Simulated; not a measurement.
Values are calculated unless marked as measured or tabulated.
Fr, configuration [Rn] 7s1 (the NIST ground configuration).

Level of theory: scalar-relativistic Kohn-Sham, LB94 model potential, spin-polarised, spherical densities, finite nucleus; open shells are filled with parallel spins first (spin-orbit coupling, left out, can overturn this in heavy ions); Fermi nuclear charge, rms radius 5.6951 fm (a radial shooting solver on a logarithmic mesh with Libxc functionals).

Energy parts (Ry):
kinetic: 55929.3072
electron-nucleus: -121970.9549
Hartree: 18400.0640
(The LB94 potential has no energy functional, so no total or exchange-correlation energy is given.)

Orbitals (lengths in bohr, moments of r in powers of bohr; r(90%) holds 90 % of the orbital's charge):
orbital	occ.	eigenvalue (Ry)	r(90%)	<r>	<r^4>
1s up	1	-7469.637	0.0272	0.01478	2.609e-07
1s down	1	-7469.636	0.0272	0.01478	2.609e-07
2s up	1	-1368.346	0.0968	0.06213	0.00003665
2s down	1	-1368.345	0.0968	0.06213	0.00003665
2p up	3	-1157.687	0.0933	0.05708	0.00003170
2p down	3	-1157.686	0.0933	0.05708	0.00003170
3s up	1	-338.3813	0.235	0.1603	0.001300
3s down	1	-338.3809	0.235	0.1603	0.001300
3p up	3	-278.9866	0.244	0.1632	0.001492
3p down	3	-278.9862	0.244	0.1632	0.001492
3d up	5	-222.7686	0.229	0.1481	0.001146
3d down	5	-222.7683	0.229	0.1481	0.001146
4s up	1	-82.17451	0.501	0.3505	0.02749
4s down	1	-82.17410	0.501	0.3505	0.02749
4p up	3	-62.80828	0.542	0.3753	0.03733
4p down	3	-62.80798	0.542	0.3753	0.03733
4d up	5	-41.71689	0.580	0.3913	0.04809
4d down	5	-41.71663	0.580	0.3913	0.04809
4f up	7	-18.80377	0.619	0.3959	0.06292
4f down	7	-18.80347	0.619	0.3959	0.06292
5s up	1	-16.83107	1.06	0.7468	0.5520
5s down	1	-16.83044	1.06	0.7468	0.5521
5p up	3	-11.04255	1.21	0.8451	0.9326
5p down	3	-11.04251	1.21	0.8451	0.9327
5d up	5	-4.69840	1.51	1.028	2.263
5d down	5	-4.69890	1.51	1.028	2.264
6s up	1	-2.46114	2.48	1.731	16.62
6s down	1	-2.46244	2.50	1.736	16.98
6p up	3	-1.20816	3.23	2.208	47.30
6p down	3	-1.22276	3.30	2.243	51.49
6d up	0	-0.21522	7.51	4.622	1345
6d down	0	-0.28361	7.19	4.579	1103
7s up	1	-0.36076	7.18	4.868	1125
7s down	0	-0.44146	6.94	4.783	984.4
7p up	0	-0.19950	10.5	7.174	5147
7p down	0	-0.26374	9.45	6.547	3396

The highest occupied level is 7s up at -4.908 eV. The configuration is held as typed, so some empty levels lie below it. The spin density at the nucleus is 82.07 e/bohr^3 (1s 0.32, 2s 0.14, 3s 0.08, 4s 0.13, 5s 0.33, 6s 2.95, 7s 78.13). Summed over all electrons, <r^2> = 91.59 bohr^2, which gives a Langevin (diamagnetic) susceptibility term of -72.5 x 10^-6 cm^3/mol.

Run time: the calculation behind this took 14 s on one thread (processor not recorded).
